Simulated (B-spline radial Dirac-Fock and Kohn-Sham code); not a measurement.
## Form factor and incoherent scattering function of Hs⁹⁶⁺

System: the Hs⁹⁶⁺ ion in the configuration [Ne] 3s2 (predicted ground configuration).

Calculated with an atomic code on a B-spline grid, using Dirac-Fock densities. f₀ is the Fourier transform of the spherical electron density, S the Waller-Hartree incoherent function, and s = sin θ/λ.

```tsv
s (Å⁻¹)	f₀	S
0	12.000	0.000
0.05	11.999	0.001
0.1	11.997	0.005
0.15	11.993	0.012
0.2	11.987	0.021
0.25	11.980	0.033
0.3	11.971	0.048
0.35	11.960	0.065
0.4	11.948	0.084
0.45	11.934	0.106
0.5	11.919	0.131
0.6	11.884	0.187
0.7	11.842	0.252
0.8	11.795	0.326
0.9	11.742	0.408
1	11.683	0.497
1.1	11.619	0.593
1.2	11.549	0.695
1.4	11.396	0.915
1.6	11.224	1.151
1.8	11.037	1.398
2	10.836	1.651
2.5	10.288	2.282
3	9.703	2.878
3.5	9.110	3.421
4	8.529	3.916
5	7.460	4.807
6	6.538	5.619
```

f₀ starts at the number of electrons, 12. The sum of ⟨r²⟩ over the electrons is 0.04433 bohr².
